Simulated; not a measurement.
Reactions of C₂H₇Ga, SMILES `[CH3][GaH][CH3]`.

Computed with an electronic-structure code on PBE0-D4/def2-TZVP structures; ΔE is electronic, products minus reactants. CCSD(T)/CBS adds triple-zeta CCSD(T) − MP2 to the extrapolated MP2 energy (def2 sets, frozen cores). This one scheme is used for every species. Functionals use def2-TZVPP. Elements past krypton have def2 core potentials. For Br, Ga, Ge, Se, Te, Ti outer-core shells are correlated without core-valence functions, which leaves a few kJ/mol of doubt a bond. Scalar relativity is left out up to krypton. Each species was taken in one conformer, which may not be the lowest.

```
                                                                                   reaction  ωB97X-V (eV)  B2PLYP (eV)  CCSD(T)/CBS(def2) (eV)
`[CH3][GaH][CH3]` + `C#[C][Ti]([F])([F])[F]` → `C#[C][GaH][CH3]` + `[CH3][Ti]([F])([F])[F]`         -0.18        -0.11                   -0.20
                        `[CH3][GaH][CH3]` + `FCO[SiH2]Br` → `[CH3][GaH][O]CF` + `C[SiH2]Br`         -0.05        -0.03                    0.00
    `[CH3][GaH][CH3]` + `[CH3][GeH]([F])[SeH]` → `[CH3][Ga]([CH3])[F]` + `[CH3][GeH2][SeH]`         -0.45        -0.48                   -0.47
                         `[CH3][GaH][CH3]` + `NB(F)[TeH]` → `[CH3][Ga]([CH3])[TeH]` + `NBF`         -0.95        -1.02                   -1.02
                         `[CH3][GaH][CH3]` + `O=Cc1cccs1` → `[CH3][GaH][CH]=O` + `Cc1cccs1`          0.60         0.66                    0.62
                    `[CH3][GaH][CH3]` + `FC[NH][AlH2]` → `[CH3][GaH][NH]CF` + `[CH3][AlH2]`          0.30         0.33                    0.30
                    `[CH3][GaH][CH3]` + `CO[SiH](Cl)Cl` → `[CH3][GaH][Cl]` + `CO[SiH](C)Cl`         -0.55        -0.54                   -0.50
                     `[CH3][GaH][CH3]` + `O=CC(F)(F)Cl` → `[CH3][GaH][CH]=O` + `CC(F)(F)Cl`         -0.02        -0.02                   -0.01
                                       `[CH3][GaH][CH3]` + `C=O` → `[CH3][GaH][CH]=O` + CH₄          0.04         0.03                    0.07
                                `[CH3][GaH][CH3]` + `NC(O)SS` → `[CH3][GaH][S]S` + `CC(N)O`         -1.08        -1.11                   -1.11
```

Largest T1 diagnostic: 0.023, for `C#[C][Ti]([F])([F])[F]`.

Wall times of runs on species here (4 to 12 atoms): PBE0-D4/def2-TZVPP single point (29 runs), 0.25 to 14 s each; wB97X-V/def2-TZVPP single point (29 runs), 0.75 to 19 s each; PBE0-D4/def2-TZVP relaxation (29 runs), 0.85 s to 4.2 min each; PBE0-D4/def2-TZVP vibrational analysis (25 runs), 1.7 s to 6.7 min each; CCSD(T)/def2-TZVPP single point (29 runs), 0.55 s to 6.5 min each. They ran on 2 to 4 threads of various AMD EPYC, Arm Neoverse and Intel Xeon processors (where recorded). Some hosts were shared, so the times are rough. The program was a development build.
